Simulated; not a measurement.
Fractional charge and spin in the 6p shell of californium: the spin-up occupation runs from 2 to 3 and the spin-down occupation from 2 to 3; the fullest corner is Cf, [Hg] 5f(up 5, down 5) 7s2 6p(up 3, down 3). Calculated with a radial shooting solver on a logarithmic mesh with Libxc functionals: scalar-relativistic Kohn-Sham, r2SCAN, spin-polarised, spherical densities, finite nucleus; meta-GGA in the generalised Kohn-Sham scheme; Fermi nuclear charge, rms radius of each element as measured or else 0.836 A^(1/3) + 0.57 fm. Energy (eV) minus the two flat planes that join the four corners (they meet along the diagonal where the two added fractions sum to one electron); zero is where a piecewise linear energy would lie.

\begin{tabular}{lrrrrr}
down \ up & 2 & 2.25 & 2.5 & 2.75 & 3 \\ \hline
2 & 0.000 & -1.002 & -1.330 & -0.992 & 0.000 \\
2.25 & -1.002 & -1.250 & -0.837 & 0.225 & -0.897 \\
2.5 & -1.330 & -0.837 & 0.301 & -0.751 & -1.184 \\
2.75 & -0.992 & 0.225 & -0.751 & -1.113 & -0.878 \\
3 & 0.000 & -0.897 & -1.184 & -0.878 & 0.000 \\
\end{tabular}

Corners above the fullest one (they belong to Cf+ and the next ion): (up 3, down 2) 29.635 eV, (up 2, down 3) 29.635 eV, (up 2, down 2) 70.563 eV. With half an added electron in each spin the energy lies 0.301 eV from the planes, and with half an added electron in spin up alone -1.330 eV. The planes are only a guide here: the flat-plane condition holds for ground states with one frontier orbital, while this shell lies below other occupied shells, so the corners above the fullest one are inner-hole states and not the ground states of those ions.

Run times: 15 timed runs behind this took 0.32 to 3.8 s of wall time each (median 0.36 s), on one thread (processor not recorded).
